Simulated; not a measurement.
SnMeEt3 (C7H18Sn). The state is a singlet with charge 0. Geometry r2SCAN-D4/def2-SVP, basis def2-TZVP.

```csv
atom,x (Å),y (Å),z (Å)
Sn1,-0.011,-0.014,-0.014
C2,-1.589,-0.676,-1.348
H3,-1.529,-1.764,-1.506
H4,-1.502,-0.177,-2.326
H5,-2.577,-0.440,-0.924
C6,-0.288,-0.972,1.922
C7,-0.263,-2.498,1.845
H8,-1.246,-0.615,2.337
H9,0.501,-0.598,2.598
H10,-0.412,-2.965,2.835
H11,-1.054,-2.887,1.184
H12,0.698,-2.873,1.454
C13,-0.133,2.151,0.191
C14,-1.460,2.626,0.779
H15,0.032,2.589,-0.810
H16,0.716,2.479,0.816
H17,-1.505,3.726,0.864
H18,-2.317,2.316,0.159
H19,-1.629,2.219,1.790
C20,1.912,-0.579,-0.866
C21,2.203,0.105,-2.200
H22,1.916,-1.677,-0.978
H23,2.692,-0.341,-0.122
H24,3.176,-0.204,-2.621
H25,1.437,-0.132,-2.958
H26,2.230,1.203,-2.101
```

| run | HOMO (eV) | LUMO (eV) |
| --- | --- | --- |
| A | -7.03 | 0.58 |
| B | -6.10 | 0.27 |
| C | -9.20 | 2.02 |
| D | -5.89 | -0.24 |

In the def2 sets Sn takes a core potential; there is no spin–orbit coupling.

**Question.** The runs used PBE, PBE0, r2SCAN, ωB97M-V. Estimate which is which.

**Answer.** A PBE0 (25 % exact exchange); B r2SCAN (0 % exact exchange); C ωB97M-V (range-separated); D PBE (0 % exact exchange). Exact exchange lowers occupied and raises empty levels; among semilocal functionals meta-GGAs tend to open the gap a little, and such runs are hard to tell apart. The gap grows from 5.65 eV (PBE) to 11.21 eV (ωB97M-V).

Run times: 4 timed runs behind this (inputs of 26 atoms) took 7 to 28 s of wall time each, on 6 threads of AMD EPYC 7R43. Among them: r2SCAN-D4/def2-TZVP single point, 15 s; wB97M-V/def2-TZVP single point, 28 s. Launch command: `dft run in.yaml --threads 6 --pin off --events-out ev --progress --plain --max-ram 7833MiB`. The times give a sense of scale, and aren't a controlled comparison. The hosts were shared, and the program was a development build.
